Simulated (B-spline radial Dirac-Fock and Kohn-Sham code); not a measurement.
Magnetic form factor of the 6d shell of Ds⁹⁺

System: Ds⁹⁺ in the configuration [Rn] 5f14 6d1 (predicted ground configuration).

These are calculated numbers from a B-spline atomic structure program; the model is Dirac-Fock densities. ⟨j_K⟩ is the integral of the 6d radial density with the spherical Bessel function j_K(4πsr), s = sin θ/λ.

```tsv
s (Å⁻¹)	⟨j0⟩	⟨j2⟩	⟨j4⟩
0	1.0000	0.0000	0.0000
0.03	0.9844	0.0062	0.0000
0.04	0.9725	0.0110	0.0000
0.05	0.9573	0.0170	0.0001
0.07	0.9177	0.0324	0.0004
0.08	0.8937	0.0417	0.0006
0.11	0.8071	0.0742	0.0021
0.14	0.7039	0.1111	0.0053
0.17	0.5910	0.1486	0.0106
0.22	0.4004	0.2031	0.0250
0.28	0.2004	0.2409	0.0510
0.35	0.0404	0.2379	0.0867
0.45	-0.0475	0.1683	0.1260
0.57	-0.0255	0.0638	0.1296
0.73	0.0295	-0.0075	0.0782
0.92	0.0337	-0.0044	0.0171
1.17	0.0046	0.0186	-0.0043
1.49	-0.0039	0.0137	0.0081
```

Radial moments of the shell: ⟨r²⟩ = 2.362, ⟨r⁴⟩ = 7.878, ⟨r⁶⟩ = 34.90 in powers of bohr.
